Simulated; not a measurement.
Reactions of C2HF2In (`C#[C][In]([F])[F]`).

Program: an electronic-structure code. Geometries: PBE0-D4/def2-TZVP. ΔE: electronic, gas phase. CCSD(T)/CBS is the MP2 limit (def2-TZVPP, def2-QZVPP) plus CCSD(T) − MP2 in def2-TZVPP, frozen cores. This one scheme is used for every species, atoms too. Functionals use def2-TZVPP. B3LYP here is the variant with VWN-RPA as its local correlation; programs differ in this. Open shells (•) are unrestricted, without spin–orbit coupling. Spin–orbit coupling would lower the free atoms: a little for C, F; strongly for In. Elements past krypton have def2 core potentials. Bonds to In, Se are less sure, by a few kJ/mol each and by 10 to 20 or more in all where they break to atoms, as the def2 sets lack core-valence functions. Scalar relativity is left out up to krypton. One conformer a species, not always the lowest. Close contacts that the SMILES don't draw, and that count in the energies: F···In 2.52 Å in `[F][In]([F])[O]CC(F)(F)F`.

| reaction | ωB97M-V (eV) | revPBE-D4 (eV) | B3LYP-D4 (eV) | r2SCAN-D4 (eV) | CCSD(T)/CBS(def2) (eV) |
| --- | --- | --- | --- | --- | --- |
| `C#[C][In]([F])[F]` + H₂Se → `[F][In]([F])[SeH]` + `C#C` | -0.88 | -0.93 | -0.96 | -0.95 | -0.91 |
| `C#[C][In]([F])[F]` + `N[SiH3]` → `C#CN[SiH3]` + `[F][InH][F]` | 0.58 | 0.40 | 0.46 | 0.49 | 0.72 |
| `C#[C][In]([F])[F]` + `CC(C)(C)N` → `CC(C)(C)[NH][In]([F])[F]` + `C#C` | 0.14 | 0.05 | 0.05 | 0.08 | 0.04 |
| `C#[C][In]([F])[F]` + HCl → `[F][In]([F])[Cl]` + `C#C` | -0.77 | -0.78 | -0.81 | -0.82 | -0.75 |
| `C#[C][In]([F])[F]` + H₂O → `[OH][In]([F])[F]` + `C#C` | 0.12 | 0.04 | 0.06 | 0.05 | 0.12 |
| `C#[C][In]([F])[F]` + `[SiH3]S` → `C#CS[SiH3]` + `[F][InH][F]` | 0.48 | 0.27 | 0.37 | 0.37 | 0.56 |
| `C#[C][In]([F])[F]` + HCl → `C#[C][In]([F])[Cl]` + H–F | -0.60 | -0.56 | -0.58 | -0.58 | -0.64 |
| `C#[C][In]([F])[F]` + NH₃ → `[NH2][In]([F])[F]` + `C#C` | 0.19 | 0.14 | 0.14 | 0.16 | 0.16 |
| `C#[C][In]([F])[F]` + `OCC(F)(F)F` → `[F][In]([F])[O]CC(F)(F)F` + `C#C` | 0.04 | 0.02 | 0.01 | -0.03 | -0.02 |
| `C#[C][In]([F])[F]` → 2 C• + 2 F• + H• + In• | 24.00 | 23.89 | 23.62 | 24.02 | 24.18 |

Largest T1 diagnostic: 0.018, for `[OH][In]([F])[F]`.

Wall-clock times of runs on species here (2 to 18 atoms): revPBE-D4/def2-TZVPP single point (21 runs), 0.15 to 3.2 s each on 2 to 4 threads, plus one NVIDIA H100 GPU for 2 of the runs; r2SCAN-D4/def2-TZVPP single point (21 runs), 0.45 to 7 s each on 2 to 4 threads, plus one NVIDIA H100 GPU for 2 of the runs; MP2/def2-QZVPP single point (13 runs), 4.8 to 42 s each on 2 to 4 threads, plus one NVIDIA H100 GPU for 2 of the runs; PBE0-D4/def2-TZVP vibrational analysis (20 runs), 0.8 s to 5.1 min each on 2 to 4 threads, plus one NVIDIA H100 GPU for one of the runs. They ran on various AMD EPYC and Arm Neoverse processors (where recorded). Some hosts and some GPUs were shared, and the program was a development build.
